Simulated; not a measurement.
Reactions of `NC1(F)BN1`.

Isolated molecules relaxed with PBE0-D4/def2-TZVP; ΔE leaves out vibrations. CBS: MP2 limit from def2 TZ/QZ plus the TZ coupled-cluster correction, frozen cores. This one scheme is used for every species, atoms too. DFT in def2-TZVPP. B3LYP here is the variant with VWN-RPA as its local correlation; programs differ in this. No spin–orbit coupling; open shells (•) take unrestricted orbitals. Spin–orbit coupling would lower the free atoms: a little for B, C, F. Each species was taken in one conformer, which may not be the lowest.

```json
{"reaction": "`NC1(F)BN1` → B• + C• + F• + 4 H• + 2 N•", "CCSD(T)/CBS(def2) (kcal/mol)": "809.9"}
{"reaction": "`NC1(F)BN1` + H₂ → `FC1BN1` + NH₃", "CCSD(T)/CBS(def2) (kcal/mol)": "-14.1"}
{"reaction": "`NC1(F)BN1` + H₂ → `NC1BN1` + H–F", "CCSD(T)/CBS(def2) (kcal/mol)": "-14.9"}
{"reaction": "`NC1(F)BN1` + H₂O → `OC1(F)BN1` + NH₃", "CCSD(T)/CBS(def2) (kcal/mol)": "?"}
```

(1) Fill in the missing values. (An estimate is asked.)

Largest T1 diagnostic: 0.014, for B•.

Results:

(1) The program gave: `NC1(F)BN1` + H₂O → `OC1(F)BN1` + NH₃: +2.9 kcal/mol.

Wall times of runs on species here (2 to 9 atoms): PBE0-D4/def2-TZVPP single point (8 runs), 0.05 to 3.3 s each; PBE0-D4/def2-TZVP relaxation (8 runs), 0.15 to 30 s each. They ran on 2 threads of various AMD EPYC and Arm Neoverse processors (where recorded). Some hosts were shared, and the program was a development build.
